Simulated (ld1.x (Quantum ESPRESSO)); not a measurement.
**Scattering properties, ultrasoft potential for rubidium (Rb)**

rubidium, ultrasoft, made with ld1.x (Quantum ESPRESSO) 7.5 (LDA (PZ), scalar-relativistic). Core [Kr], reference 4d1 5s0 5p0. Waves: 5s (bound, empty): rcut 3.50, rcutus 4.60 bohr; 5s channel at 0.75 Ry: rcut 3.50, rcutus 4.60 bohr; 5p (bound, empty): rcut 3.60, rcutus 4.20 bohr; 5p channel at 0.35 Ry: rcut 3.60, rcutus 4.20 bohr; 4d (bound): rcut 4.00, rcutus 4.80 bohr; 4d channel at 2.9 Ry: rcut 4.00, rcutus 4.80 bohr. Local part: all-electron potential smoothed inside 3.15 bohr (lloc = -1). Core correction: Bessel-smoothed model core, default radius (core density twice the valence density). Augmentation charge: PSQ, inside the norm-conserving radii.

The phase is arctan(r·u′/u) with u = r·R(r), unwrapped; energies in Ry, scanned from -2 to 5 Ry. A pole is an energy at which the radial function vanishes at the test radius. The pseudo phase is shifted by a multiple of π to meet the all-electron one at the reference energy, and phase errors are pseudo minus all-electron; the curves can meet again beyond the range given. Levels narrower than the energy grid can be missing from the lists of poles. n/a: not evaluated, since a narrow level or a reset projector energy made the automatic matching unsafe.

Problem. For each channel, where are the poles, and over which energies does the pseudopotential scatter like the atom?

Solution.

| channel | radius (bohr) | reference energy (Ry) | poles, all-electron | poles, pseudo | unbroken range about the reference energy with phases within 0.05 rad | phase error 1 Ry above the reference energy (rad) |
| --- | --- | --- | --- | --- | --- | --- |
| s | 5.18 | -0.22 | 0.13, 2.15 | 0.12, 2.85 | n/a | n/a |
| p | 5.18 | -0.10 | -1.25, 0.54, 2.68 | 0.55, 3.43 | -1.2 to 1.2 | +0.009 |
| d | 5.18 | -0.05 | 0.16, 1.47, 3.74 | 0.18, 1.72, 3.88 | below 0.3 | +0.596 |

The ghost test of this file was not conclusive. Its overlap operator is not positive definite in a basis up to 400 Ry (lowest eigenvalue p -0.02), so the file is unfit for use: the generalised eigenproblem breaks down once the basis is large enough, and its test numbers describe a broken file.

Phases in the s channel:

```csv
E (Ry),all-electron,pseudo
-2.00,1.423,1.422
-1.76,1.411,1.409
-1.52,1.395,1.393
-1.28,1.374,1.372
-1.04,1.343,1.340
-0.80,1.288,1.284
-0.56,1.161,1.156
-0.32,0.479,0.473
-0.08,-1.323,-1.327
0.16,-1.588,-1.597
0.40,-1.710,-1.725
0.64,-1.855,-4.802
0.88,-2.286,-5.393
1.12,-3.958,-6.831
1.36,-4.459,-7.487
1.60,-4.592,-7.658
1.84,-4.658,-7.734
2.08,-4.702,-7.779
2.32,-4.738,-7.809
2.56,-4.773,-7.832
2.80,-4.817,-7.851
3.04,-4.886,-7.867
3.28,-5.048,-7.882
3.52,-5.959,-7.897
3.76,-7.435,-7.912
4.00,-7.664,-7.930
4.24,-7.744,-7.950
4.48,-7.786,-7.976
4.72,-7.814,-8.013
4.96,-7.836,-8.073
```

The run behind this took 2.3 s (wall time) on one thread (processor not recorded).
